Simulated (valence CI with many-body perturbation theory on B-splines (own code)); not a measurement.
# Energy levels of Lr XXII

Method: relativistic CI+MBPT: four valence electrons over a frozen Dirac-Fock core [Xe] 4f14 5d10, a basis of 7 s, 7 p, 7 d, 7 f, 4 g, 2 h functions for each j, with the one-electron correlation potential Σ1, the two-electron term Σ2, the three-electron term Σ3, Breit, model QED; selected CI, second order for the rest, scaled by the run's own slope (own B-spline code, finite nucleus).

No measured spectrum was set against this ion. As an estimate, terms of the open shell hold to a few per cent of their energy, and close levels can change places; configurations with another count of f electrons can be misplaced by thousands of cm⁻¹.

Levels 181 to 209 of 209, with energies above the lowest level, (5f5/2^2 6s^2) J=4. "Leading %" is the weight of the configuration and term that name the level; weights of strongly mixed levels are sums over their largest components and can fall short. In the jj column 3d3/2^4 stands for four electrons in 3d with j = 3/2. Lifetimes count E1, E2, E3, M1 and M2 decay at the calculated energies, and are blank where another channel may lead or the interval is too uncertain; long ones can be off by a factor of two.

```tsv
No.	Configuration	Term	J	E (cm⁻¹)	Leading %	Lifetime	g	Leading jj
181	5f2 6s 6p	3D°	1	362290	53	198 ps	0.946	5f5/2 5f7/2 6s 6p1/2 (88 %)
182	5f2 6s 6p	3G°	5	363290	33	233 ps	1.153	5f7/2^2 6s 6p1/2 (96 %)
183	5f4	5I	8	363440	37	700 ns	1.077	5f5/2 5f7/2^3 (72 %)
184	5f2 6s 6p	3P°	2	364150	29	1.16 ns	1.402	5f7/2^2 6s 6p1/2 (90 %)
185	5f4	3H	5	364810	51	53.9 ns	1.079	5f5/2^2 5f7/2^2 (72 %)
186	5f4	3G	4	365070	49	60.0 ns	1.071	5f5/2^2 5f7/2^2 (60 %)
187	5f4	3F	3	365240	44	57.7 ns	1.012	5f5/2^2 5f7/2^2 (73 %)
188	5f2 6s 6p	3I°	7	365530	36	246 ps	1.107	5f7/2^2 6s 6p1/2 (72 %)
189	5f4	3I	5	366400	34	27.3 ns	1.013	5f5/2^2 5f7/2^2 (54 %)
190	5f2 6s 6p	3H°	5	367760	27	212 ps	1.031	5f7/2^2 6s 6p1/2 (83 %)
191	5f2 6s 6p	3D°	3	368230	36	199 ps	1.128	5f7/2^2 6s 6p1/2 (94 %)
192	5f2 6s 6p	1G°	4	368730	25	226 ps	1.059	5f7/2^2 6s 6p1/2 (94 %)
193	5f4	3F	2	369630	45	37.3 ns	0.991	5f5/2^2 5f7/2^2 (66 %)
194	5f4	3G	3	369710	33	39.1 ns	1.089	5f5/2^2 5f7/2^2 (61 %)
195	5f2 6s 6p	1I°	6	371820	26	186 ps	1.033	5f7/2^2 6s 6p1/2 (82 %)
196	5f4	1L	8	373460	52	37.9 ns	1.057	5f5/2^2 5f7/2^2 (96 %)
197	5f4	5D	0	373950	45	95.4 ns		5f5/2^2 5f7/2^2 (81 %)
198	5f4	3D	1	375120	53	87.6 ns	0.786	5f5/2 5f7/2^3 (96 %)
199	5f4	3F	3	375500	52	73.1 ns	1.146	5f5/2 5f7/2^3 (76 %)
200	5f4	3K	7	376000	65	44.4 ns	1.055	5f5/2^2 5f7/2^2 (94 %)
201	5f4	3F	2	376200	36	70.6 ns	1.180	5f5/2 5f7/2^3 (78 %)
202	5f4	3L	9	376580	69	1.05 μs	1.079	5f5/2 5f7/2^3 (99 %)
203	5f4	3G	4	376710	56	79.8 ns	1.019	5f5/2 5f7/2^3 (54 %)
204	5f4	3H	6	377440	50	101 ns	1.091	5f5/2 5f7/2^3 (62 %)
205	5f4	3H	5	378830	45	24.7 ns	1.076	5f5/2^2 5f7/2^2 (55 %)
206	5f4	3I	5	379930	31	66.8 ns	1.067	5f5/2 5f7/2^3 (68 %)
207	5f4	1G	4	380740	32	19.1 ns	1.048	5f5/2^2 5f7/2^2 (54 %)
208	5f4	3F	3	382300	48	57.3 ns	1.139	5f5/2^2 5f7/2^2 (53 %)
209	5f2 6s 6p	3D°	3	382550	28	202 ps	1.227	5f7/2^2 6s 6p1/2 (97 %)
```

Where two levels of one J and parity lie close, their mixing, g and order are uncertain.

Timing: the run behind this took 7.3 min of wall time on one thread of Intel Xeon at 2.3 GHz. The host was shared with other jobs, which can slow a run.
